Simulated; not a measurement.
The radium ion Ra2+, configuration [Rn]. Calculated with a radial shooting solver on a logarithmic mesh with Libxc functionals: Dirac Kohn-Sham, BLYP, spin-unpolarised, spherical densities, point nucleus.

Unscreened Slater integrals over Kohn-Sham orbitals (cm^-1). Large and small components are both included. Empty in this configuration: 7s1/2.

| integral | value |
|---|---|
| F0(6p3/2,6p3/2) | 92355 |
| F2(6p3/2,6p3/2) | 50461 |
| F0(6p3/2,6p1/2) | 97504 |
| G2(6p3/2,6p1/2) | 50919 |
| F0(6p3/2,6s1/2) | 102240 |
| G1(6p3/2,6s1/2) | 60764 |
| F0(6p3/2,5d5/2) | 113310 |
| F2(6p3/2,5d5/2) | 36427 |
| G1(6p3/2,5d5/2) | 11159 |
| G3(6p3/2,5d5/2) | 10458 |
| F0(6p3/2,7s1/2) | 59761 |
| G1(6p3/2,7s1/2) | 7997.0 |
| F0(6p1/2,6p1/2) | 104040 |
| F0(6p1/2,6s1/2) | 110240 |
| G1(6p1/2,6s1/2) | 75028 |
| F0(6p1/2,5d5/2) | 125480 |
| G3(6p1/2,5d5/2) | 16112 |
| F0(6p1/2,7s1/2) | 60827 |
| G1(6p1/2,7s1/2) | 5206.9 |
| F0(6s1/2,6s1/2) | 118080 |
| F0(6s1/2,5d5/2) | 138870 |
| G2(6s1/2,5d5/2) | 26525 |
| F0(6s1/2,7s1/2) | 61822 |
| G0(6s1/2,7s1/2) | 3040.3 |
| F0(5d5/2,5d5/2) | 195480 |
| F2(5d5/2,5d5/2) | 103440 |
| F4(5d5/2,5d5/2) | 70073 |
| F0(5d5/2,7s1/2) | 64702 |
| G2(5d5/2,7s1/2) | 2855.7 |
| F0(7s1/2,7s1/2) | 49987 |

Timing: the run behind this took 0.24 s of wall time on one thread (processor not recorded).
